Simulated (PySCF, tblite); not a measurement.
Isomers of C6H4F3O2P, one GFN2-xTB conformer each. Single-point energies are computed at PBE0/pcSseg-1 (PySCF, gas phase, no added dispersion term), electronic only.

| SMILES | GFN2-xTB relative energy (kJ/mol) |
| --- | --- |
| Cc1oc(C(F)(F)F)pc1C=O | 33.0 |
| O=[P@@H](C(F)=C(F)F)c1ccco1 | 0.0 |

Conformers: `[CH3:1][c:2]1[o:3][c:4]([C:5]([F:6])([F:7])[F:8])[p:9][c:10]1[CH:11]=[O:12]` with P9–C10–C11–O12 180°; `[O:1]=[P@@H:2]([C:3]([F:4])=[C:5]([F:6])[F:7])[c:8]1[cH:9][cH:10][cH:11][o:12]1` with O1–P2–C3–F4 -107°, O1–P2–C8–C9 4°.

Question: What does PBE0/pcSseg-1 give for the same structures?

Answer: 
```
                     SMILES  PBE0/pcSseg-1 E (Eh)  PBE0/pcSseg-1 (kJ/mol)  GFN2-xTB (kJ/mol)  point group
      Cc1oc(C(F)(F)F)pc1C=O           -1021.44722                     0.0               33.0            –
O=[P@@H](C(F)=C(F)F)c1ccco1           -1021.38614                   160.4                0.0           C1
```

GFN2-xTB puts O=[P@@H](C(F)=C(F)F)c1ccco1 lowest instead. As drawn, the lower has a C=O bond, which the higher lacks; the higher has a P=O bond and a C=C bond outside aromatic rings, which the lower lacks.

Question: Which frontier levels, dipoles and rotational constants go with these structures?

Answer: 
| SMILES | HOMO (eV, PBE0/pcSseg-1) | LUMO (eV) | dipole (D) | A, B, C (MHz) |
| --- | --- | --- | --- | --- |
| Cc1oc(C(F)(F)F)pc1C=O | -7.79 | -2.19 | 0.93 | 1839, 490.9, 416.4 |
| O=[P@@H](C(F)=C(F)F)c1ccco1 | -7.45 | -1.03 | 4.07 | 1237, 598.5, 525.9 |

Question: What happens when harmonic zero-point energies from GFN2-xTB frequencies are added?

Answer: 
```
                     SMILES  ZPE (kJ/mol)  electronic (kJ/mol)  with ZPE (kJ/mol)
      Cc1oc(C(F)(F)F)pc1C=O         241.5                  0.0                0.0
O=[P@@H](C(F)=C(F)F)c1ccco1         239.2                160.4              158.0
```

The zero-point energies span 2.3 kJ/mol. The order is unchanged.

Wall times with 16 atoms in the input, where recorded: PBE0/pcSseg-1 NMR shielding in PySCF (2 runs), 93 s to 2.6 min each. They ran on one thread of Intel Xeon at 2.5 GHz (where recorded). The times give a sense of scale. Some hosts were shared with other jobs.
